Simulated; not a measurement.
Reactions of CH8AlBGe, SMILES `[CH3][GeH2][BH][AlH2]`.

Isolated molecules relaxed with PBE0-D4/def2-TZVP; ΔE leaves out vibrations. CBS: MP2 limit from def2 TZ/QZ plus the TZ coupled-cluster correction, frozen cores. This one scheme is used for every species, atoms too. DFT in def2-TZVPP. Open shells (•) are unrestricted, without spin–orbit coupling. Spin–orbit coupling would lower the free atoms: a little for Al, B, C; clearly for Ge. For Ge, Se outer-core shells are correlated without core-valence functions, so the limit isn't a true one: a few kJ/mol of doubt a bond, and 10 to 20 or more in all where bonds break to atoms. Scalar relativity is left out up to krypton. Each species was taken in one conformer, which may not be the lowest. Close contacts that the SMILES don't draw, and that count in the energies: Al···F 2.00 Å in `FC[S][AlH2]`.

| reaction | PBE-D4 (kJ/mol) | MP2/CBS(def2) (kJ/mol) | HF/CBS(def2) (kJ/mol) | CCSD(T)/CBS(def2) (kJ/mol) |
| --- | --- | --- | --- | --- |
| `[CH3][GeH2][BH][AlH2]` → Al• + B• + C• + Ge• + 8 H• | 3600 | 3593 | 2759 | 3609 |
| `[CH3][GeH2][BH][AlH2]` + `C#CO` → `C#C[O][GeH2][CH3]` + `[BH2][AlH2]` | -37 | -54 | -74 | -47 |
| `[CH3][GeH2][BH][AlH2]` → `[BH2][AlH2]` + `[CH3][GeH]` | 171 | 179 | 131 | 169 |
| `[CH3][GeH2][BH][AlH2]` + `FCS` → `FC[S][AlH2]` + `[BH2][GeH2][CH3]` | -119 | -150 | -137 | -139 |
| `[CH3][GeH2][BH][AlH2]` + `C=C(O)F` → `C=[C](F)[GeH2][CH3]` + `O[BH][AlH2]` | -146 | -168 | -156 | -161 |
| `[CH3][GeH2][BH][AlH2]` + `C[SeH]` → `[CH3][GeH2][Se]C` + `[BH2][AlH2]` | -52 | -67 | -69 | -58 |
| `[CH3][GeH2][BH][AlH2]` + H₂ → `[BH2][AlH2]` + `[CH3][GeH3]` | -7 | -12 | -52 | -14 |
| `[CH3][GeH2][BH][AlH2]` + `NBO` → `OB[NH][AlH2]` + `[BH2][GeH2][CH3]` | -84 | -110 | -110 | -101 |
| `[CH3][GeH2][BH][AlH2]` + `C=NO` → `O[BH][AlH2]` + `C=[N][GeH2][CH3]` | -276 | -322 | -330 | -304 |
| `[CH3][GeH2][BH][AlH2]` + `CBC=O` → `CBC(C)=O` + `[AlH2][BH][GeH3]` | -20 | -6 | -9 | -9 |

Largest T1 diagnostic: 0.018, for Al•.

Wall-clock times of runs on species here (2 to 12 atoms): PBE-D4/def2-TZVPP single point (22 runs), 0.1 to 5.5 s each on 2 to 4 threads; PBE0-D4/def2-TZVPP single point (22 runs), 0.05 to 8.5 s each on 2 to 4 threads; CCSD(T)/def2-TZVPP single point (22 runs), 0.1 s to 6.8 min each on 2 to 4 threads, plus one NVIDIA H100 GPU for one of the runs; PBE0-D4/def2-TZVP vibrational analysis (17 runs), 0.15 s to 7.1 min each on 2 to 4 threads. They ran on various AMD EPYC, Arm Neoverse and Intel Xeon processors (where recorded). Some hosts and some GPUs were shared with other jobs. The program was a development build.
